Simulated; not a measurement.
A set of 12 reactions (substitution), with CCSD(T)/CBS values in kJ/mol:

| reaction | ΔE |
| --- | --- |
| `CCSC(C)C` + `B1CN1` → `CCN1BC1` + `CC(C)S` | -0.2 |
| `[BH2][GaH][CH2][SiH2]F` + NH₃ → `NC[SiH2]F` + `[BH2][GaH2]` | 110.5 |
| `CBF` + `C=C(O)Cl` → `C=C(Cl)OC` + `BF` | 100.0 |
| `C=C(F)CCl` + CH₃SH → `C=C(F)SC` + `CCl` | 5.9 |
| `FCC(F)CF` + NH₃ → `NCF` + `FCCF` | 10.3 |
| `CC1(F)[SiH2][Se]1` + `N[SiH](O)Cl` → `CO[SiH](N)Cl` + `FC1[SiH2][Se]1` | 78.3 |
| `C[Se][SiH3]` + `N[SiH](N)O` → `CN[SiH](N)O` + `[SiH3][SeH]` | 37.0 |
| `C=CCOCF` + `[CH3][AlH][SH]` → `[CH3][AlH][S]CF` + `C=CCO` | 14.2 |
| `FC(F)(F)C(F)(F)F` + `[OH][SnH2][F]` → `[F][SnH2][O]C(F)(F)F` + `FC(F)F` | -42.0 |
| `C=CCOCF` + `OC(F)(F)F` → `C=CCOC(F)(F)F` + `OCF` | 3.3 |
| `[CH3][GeH]1[CH2][O][AlH]1` + `OC1=NCN1` → `CN1CN=C1O` + `[CH2]1[O][AlH][GeH2]1` | 46.1 |
| `CCCCO` + `NN` → `CCNN` + `CCO` | 16.3 |

Isolated molecules relaxed with PBE0-D4/def2-TZVP; ΔE leaves out vibrations. CBS: MP2 limit from def2 TZ/QZ plus the TZ coupled-cluster correction, frozen cores. This one scheme is used for every species. Functionals use def2-TZVPP. B3LYP here is the variant with VWN-RPA as its local correlation; programs differ in this. def2 core potentials past Kr. For Ga, Ge, Se, Sn outer-core shells are correlated without core-valence functions, which leaves a few kJ/mol of doubt a bond. Scalar relativity is left out up to krypton. One conformer a species, not always the lowest.

Give the mean, mean absolute and largest difference (level minus CCSD(T)/CBS, kJ/mol) for: PBE-D4, r2SCAN-D4, B3LYP-D4, ωB97X-V, PBE, r2SCAN, PBE0, B3LYP, HF/def2-TZVPP, SCS-MP2/def2-TZVPP, CCSD(T)/def2-TZVPP, MP2/def2-QZVPP, SCS-MP2/def2-QZVPP, CCSD/CBS(def2). (Best estimate.)

The program gave:
```
             level  mean  mean absolute  largest
            PBE-D4  -3.3            3.9     -9.2
         r2SCAN-D4  -1.4            2.9      5.8
          B3LYP-D4  -4.9            5.2     -9.8
           ωB97X-V  -3.6            4.5    -13.0
               PBE  -3.8            5.2    -12.0
            r2SCAN  -1.6            3.3      6.7
              PBE0  -2.9            4.8    -11.7
             B3LYP  -5.7            6.8    -20.2
     HF/def2-TZVPP  -8.0           13.0    -41.1
SCS-MP2/def2-TZVPP  -1.6            2.9     -6.8
CCSD(T)/def2-TZVPP  -0.8            2.5      6.1
    MP2/def2-QZVPP   1.6            2.7      6.6
SCS-MP2/def2-QZVPP  -1.2            1.8     -5.7
    CCSD/CBS(def2)  -0.6            1.7     -5.9
```

The largest T1 diagnostic in the set is 0.014, for `[CH2]1[O][AlH][GeH2]1` (customary mark 0.02).

CCSD(T)/CBS is a level of theory with its own doubt, and the functionals carry their triple-zeta basis error, so these figures describe this set and don't rank the functionals.

Wall-clock times of runs on species here (4 to 18 atoms): PBE-D4/def2-TZVPP single point (46 runs), 0.4 to 12 s each on 2 to 4 threads, plus one NVIDIA H100 GPU for 2 of the runs; r2SCAN-D4/def2-TZVPP single point (46 runs), 0.65 to 18 s each on 2 to 4 threads, plus one NVIDIA H100 GPU for 2 of the runs; PBE0-D4/def2-TZVP relaxation (46 runs), 1.9 s to 2.5 min each on 2 to 4 threads, plus one NVIDIA H100 GPU for 4 of the runs; PBE0-D4/def2-TZVP vibrational analysis (35 runs), 2.1 s to 6.2 min each on 2 to 4 threads, plus one NVIDIA H100 GPU for one of the runs. They ran on various AMD EPYC, Arm Neoverse and Intel Xeon processors (where recorded). Some hosts and some GPUs were shared, and the program was a development build.
